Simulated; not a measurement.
Reaction (formal exchange of groups at a B–C bond): `BBC=N` + `COCCCl` → `BBCOC` + `N=CCCl`

Gas-phase electronic energies from the program, PBE0-D4/def2-TZVP geometries. CCSD(T)/CBS is the MP2 limit (def2-TZVPP, def2-QZVPP) plus CCSD(T) − MP2 in def2-TZVPP, frozen cores. Functionals use def2-TZVPP. Each species was taken in one conformer, which may not be the lowest.

`BBC=N`:

Cartesian coordinates in Å:
```
B 0.209 0.484 1.487
B -0.025 -0.628 0.312
C 0.258 -0.337 -1.197
N -0.474 0.386 -1.947
H 1.228 0.524 2.117
H -0.620 1.306 1.763
H -0.449 -1.723 0.572
H 1.119 -0.818 -1.681
H -1.246 0.807 -1.425
```

`COCCCl`:

```xyz
12

C    -1.164   -0.855   -0.940
O    -1.174    0.085    0.103
C     0.001    0.101    0.869
C     1.084    0.931    0.207
Cl    2.539    0.954    1.231
H    -0.988   -1.869   -0.559
H    -0.406   -0.633   -1.702
H    -2.146   -0.822   -1.413
H     0.370   -0.918    1.051
H    -0.252    0.543    1.835
H     0.755    1.961    0.076
H     1.380    0.523   -0.759
```

`BBCOC`:

```xyz
13

B    -0.151    2.779   -0.212
B     0.521    1.286   -0.279
C    -0.152   -0.079    0.055
O     0.699   -1.187   -0.103
C     0.065   -2.397    0.203
H    -0.675    3.285   -1.167
H    -0.080    3.466    0.769
H     1.673    1.262   -0.632
H    -0.547   -0.034    1.088
H    -1.057   -0.189   -0.574
H     0.789   -3.198    0.055
H    -0.282   -2.419    1.247
H    -0.803   -2.575   -0.449
```

`N=CCCl`:

Z-matrix (Å, degrees):
```
C
C 1 1.501
Cl 1 1.769 2 113.6
H 1 1.092 2 109.8 3 -120.8
H 1 1.092 2 109.8 3 120.8
N 2 1.256 1 128.8 3 -0.0
H 2 1.096 1 112.8 3 -180.0
H 6 1.024 2 110.2 1 0.0
```

```csv
species,PBE0 energy (Eh)
`BBC=N`,-145.33922
`COCCCl`,-653.65158
`BBCOC`,-205.69162
`N=CCCl`,-593.30476
```

(1) Work out ΔE.

Largest T1 diagnostic among the species: 0.015.

Answers

(1) ΔE = (-205.69162) + (-593.30476) − (-145.33922) − (-653.65158) = -0.00558 Eh = -3.5 kcal/mol. CCSD(T)/CBS gives -2.2 kcal/mol.

Wall times of runs on species here (8 to 13 atoms): PBE0-D4/def2-TZVPP single point (4 runs), 2.6 to 4.2 s each on 2 to 4 threads; MP2/def2-QZVPP single point (4 runs), 17 to 31 s each on 2 to 4 threads; PBE0-D4/def2-TZVP relaxation (4 runs), 20 to 67 s each on 2 to 4 threads; PBE0-D4/def2-TZVP vibrational analysis (2 runs), 96 s to 2.7 min each on 2 threads; CCSD(T)/def2-TZVPP single point (4 runs), 54 s to 3.7 min each on 2 to 4 threads. They ran on Arm Neoverse N1 or Arm Neoverse V1. The hosts were shared with other jobs. The program was a development build.
